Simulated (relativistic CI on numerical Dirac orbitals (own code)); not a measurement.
## Line list: Electric-dipole lines, Es4+

These numbers are calculated, not measured: Dirac-Coulomb-Breit CI, KLI orbitals optimised for each configuration, a model potential for QED, valence Slater integrals scaled by 0.85, P86 correlation energy added to each configuration (own radial code, finite nucleus).

Configuration list (outside the closed core [Xe] 4f14 5d10): 5f9.6s2.6p6, 5f8.6s2.6p6.6d, 5f8.6s2.6p6.7s, 5f11.6s2.6p4, 5f10.6s2.6p5, 5f8.6s2.6p6.7p, 5f8.6s2.6p6.8s, 5f8.6s2.6p6.8p, 5f8.6s2.6p6.9s, 5f11.6p6, 5f10.6s.6p6. Levels of other configurations are missing.

```tsv
λ vac (Å)	Lower	Upper	A (s⁻¹)	log gf	S velocity/length
720.78	5f9.6s2.6p6 6H°_15/2 [1]	5f8.6s2.6p6.6d 6I_13/2 [394]	8.72e+08	-0.02	0.72
722.22	5f9.6s2.6p6 6H°_15/2 [1]	5f8.6s2.6p6.6d 6I_17/2 [389]	4.47e+08	-0.20	0.76
722.73	5f9.6s2.6p6 6H°_15/2 [1]	5f8.6s2.6p6.6d 4I_15/2 [387]	2.89e+08	-0.44	0.87
724.37	5f9.6s2.6p6 6H°_15/2 [1]	5f8.6s2.6p6.6d 4K_17/2 [380]	1.34e+08	-0.72	0.67
731.56	5f9.6s2.6p6 6H°_15/2 [1]	5f8.6s2.6p6.6d 4K_17/2 [364]	4.59e+08	-0.18	0.80
732.86	5f9.6s2.6p6 6H°_15/2 [1]	5f8.6s2.6p6.6d 6H_15/2 [362]	5.81e+08	-0.13	0.87
737.51	5f9.6s2.6p6 6H°_15/2 [1]	5f8.6s2.6p6.6d 6G_13/2 [348]	2.85e+08	-0.49	0.84
740.43	5f9.6s2.6p6 6H°_15/2 [1]	5f8.6s2.6p6.6d 6I_17/2 [345]	8.80e+08	0.11	0.82
742.43	5f9.6s2.6p6 6H°_15/2 [1]	5f8.6s2.6p6.6d 6K_17/2 [341]	3.62e+08	-0.27	0.85
745.43	5f9.6s2.6p6 6H°_15/2 [1]	5f8.6s2.6p6.6d 4K_13/2 [336]	1.46e+08	-0.77	0.80
746.17	5f9.6s2.6p6 6H°_15/2 [1]	5f8.6s2.6p6.6d 6I_15/2 [331]	2.55e+08	-0.47	0.81
759.62	5f9.6s2.6p6 6H°_15/2 [1]	5f8.6s2.6p6.6d 6N_17/2 [307]	9.85e+07	-0.81	0.86
763.63	5f9.6s2.6p6 6F°_11/2 [3]	5f8.6s2.6p6.6d 6I_13/2 [394]	3.71e+08	-0.34	0.85
770.76	5f9.6s2.6p6 6H°_15/2 [1]	5f8.6s2.6p6.6d 4K_17/2 [297]	3.07e+08	-0.31	0.95
774.15	5f9.6s2.6p6 6H°_13/2 [4]	5f8.6s2.6p6.6d 6I_13/2 [394]	1.18e+08	-0.83	0.91
775.14	5f9.6s2.6p6 6H°_15/2 [1]	5f8.6s2.6p6.6d 6G_13/2 [290]	9.47e+07	-0.92	1.02
792.43	5f9.6s2.6p6 6H°_15/2 [1]	5f8.6s2.6p6.6d 6K_17/2 [269]	1.02e+08	-0.76	1.02
803.52	5f9.6s2.6p6 6H°_13/2 [4]	5f8.6s2.6p6.6d 6I_15/2 [331]	1.88e+08	-0.54	0.98
822.68	5f9.6s2.6p6 6H°_15/2 [1]	5f8.6s2.6p6.6d 6H_13/2 [243]	8.12e+07	-0.94	1.06
844.25	5f9.6s2.6p6 6H°_15/2 [1]	5f8.6s2.6p6.6d 6G_13/2 [229]	1.49e+08	-0.65	1.05
```

Terms are leading LS components. Brackets give the number of a level in order of energy, since labels repeat. The list gives strong lines, with weight on those to low levels, among the lowest 400 of 9490 levels, so that lines to higher ones, which can be the strongest, are missing. Levels whose partners in the same complex of configurations lie outside the list can be far off, and so can their lines. Rates are taken at the computed energies, electric ones in the length gauge. A velocity-to-length ratio far from 1 marks an uncertain rate.

At this charge configurations can still be misplaced by up to about 7 % of their energy. Levels and lines within the n = 5 or 6 shells can be off by up to 10 % or somewhat more, and those that change n by about 2 %, since core polarisation is missing.

LS names give the leading component of a level, which can be under half, so a name can repeat, a term be missing and a line seem to break the LS rules.

Run time: the calculation behind this took 9.3 s (wall time) on one thread (processor not recorded).
